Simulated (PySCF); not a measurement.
H6BN, triplet, at the geometry of the source list (a higher spin typed on purpose: for a closed-shell molecule this is an excited state). Base run: PySCF with PBE0/def2-SVP.

The PySCF input:
```python
from pyscf import gto, scf, dft

mol = gto.M(
    atom='''
B    -0.824500    0.108500   -0.017900
N     0.820900   -0.110000    0.018300
H    -1.225800   -0.630900   -0.859700
H    -0.985700    1.257400   -0.288300
H    -1.207600   -0.172300    1.073800
H     1.018100   -1.066800    0.287500
H     1.215800    0.535400    0.692800
H     1.188900    0.078800   -0.906600
''',
    basis='def2-svp',
    charge=0,
    spin=2,
    verbose=4,
)

mf = dft.UKS(mol)
mf.xc = 'pbe0'
mf.kernel()
mf.analyze()
```

Variants of this job, named by their change:

```tsv
change	ΔE vs base (mEh)	fitting functions	dipole (D)
base	0.000	-	1.01
exchange = seminumerical (SGX) (with mf = sgx.sgx_fit(mf, auxbasis='def2-universal-jfit'); with mf.with_df.dfj = True)	-0.326	164	1.00
auxbasis = even-tempered beta=2.0	-0.012	386	1.01
auxbasis = def2-universal-jfit	0.267	164	1.00
auxbasis = autoaux	-0.008	372	1.01
auxbasis = default (with mf = mf.density_fit())	-0.034	260	1.01
auxbasis = even-tempered beta=3.0	-0.236	270	1.01
auxbasis = cc-pvtz-jkfit	-0.060	338	1.02
auxbasis = def2-universal-jkfit	-0.034	260	1.01
auxbasis = def2-tzvp-ri	-0.197	242	1.02
```

A fitting set is made for a task (jfit for Coulomb, jkfit for Coulomb and exchange, ri for correlation) and for a family of orbital bases.

Open shells are given as the SCF converged; they aren't shown to be the lowest states, and a large step between rows can be another state.
